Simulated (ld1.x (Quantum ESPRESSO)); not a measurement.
# Cutoff test, Ga (Z = 31), TM

```json
{"Element": "Ga (Z = 31)", "Generator": "ld1.x (Quantum ESPRESSO) 7.5", "Type": "norm-conserving Troullier–Martins (Kleinman–Bylander form)", "Functional": "PBEsol", "Relativity": "scalar-relativistic", "Frozen core": "[Ne] 3s2", "Valence charge": "19", "Reference configuration": "3p6 3d10 4s2 4p1", "Partial waves": "4s (bound): rc 1.55 bohr; 3p (bound): rc 0.65 bohr; 3d (bound): rc 0.95 bohr; 4f channel at -0.05 Ry: rc 1.40 bohr", "Local potential": "all-electron potential smoothed inside 1.40 bohr (lloc = -2)", "Core correction": "a·sin(br)/r model core inside 0.40 bohr"}
```

Occupied shells without a wave of their own: 4p. They enter only through the test configuration that unscreens the potential, and ld1.x also counts them in the model core charge.

The pseudo-atom Hamiltonian at the reference potential is diagonalised in spherical Bessel functions j_l(qr) that vanish at 20 bohr, with q² up to the cutoff. All-electron valence levels (Ry): 4s -0.6587, 3p -7.2530, 4p -0.1889, 3d -1.4084.

**Question.** How do the lowest levels (Ry) of each channel move with the cutoff, and are there ghosts?

**Answer.**

| cutoff (Ry) | s #1 | p #1 | p #2 | p #3 | d #1 | f #1 | f #2 | Σ f·Δε (mRy) |
| --- | --- | --- | --- | --- | --- | --- | --- | --- |
| 8 | -0.6363 | -1.3747 | -0.0168 | 0.0722 | 0.0498 | 0.1031 | 0.2288 | 50044.9 |
| 15 | -0.6538 | -2.8207 | -0.0559 | 0.0503 | 0.0495 | 0.1031 | 0.2288 | 41292.7 |
| 25 | -0.6554 | -4.5665 | -0.1050 | 0.0376 | 0.0494 | 0.1031 | 0.2288 | 30764.0 |
| 35 | -0.6580 | -5.8865 | -0.1398 | 0.0321 | 0.0492 | 0.1031 | 0.2288 | 22802.0 |
| 50 | -0.6584 | -6.8117 | -0.1607 | 0.0295 | 0.0488 | 0.1031 | 0.2288 | 17225.7 |
| 70 | -0.6587 | -7.1697 | -0.1675 | 0.0287 | 0.0474 | 0.1031 | 0.2288 | 15055.5 |
| 100 | -0.6587 | -7.2213 | -0.1683 | 0.0286 | -0.1941 | 0.1031 | 0.2288 | 12330.5 |
| 140 | -0.6587 | -7.2293 | -0.1685 | 0.0286 | -1.0517 | 0.1031 | 0.2288 | 3705.8 |
| 180 | -0.6587 | -7.2442 | -0.1687 | 0.0286 | -1.3435 | 0.1031 | 0.2288 | 698.6 |
| 260 | -0.6587 | -7.2525 | -0.1688 | 0.0286 | -1.4076 | 0.1031 | 0.2288 | 8.0 |
| 400 | -0.6587 | -7.2530 | -0.1688 | 0.0286 | -1.4081 | 0.1031 | 0.2288 | 0.0 |

Result: no extra level below or beside the all-electron valence levels (s, p, d, f tested); 10 mRy is reached at 260 Ry and 1 mRy at over 300 Ry.

The potential misses its own reference levels by up to 0.3 eV. ld1.x takes every shell without a wave as core, so the model core holds the 4p electrons as well and exchange and correlation see them twice. This cancels in the reference configuration, but the file is broken for other ones, and its errors say nothing about a proper core correction. Its largest configuration-test error is -816 meV.

Timing: the run behind this took 1.2 s of wall time on one thread (processor not recorded).
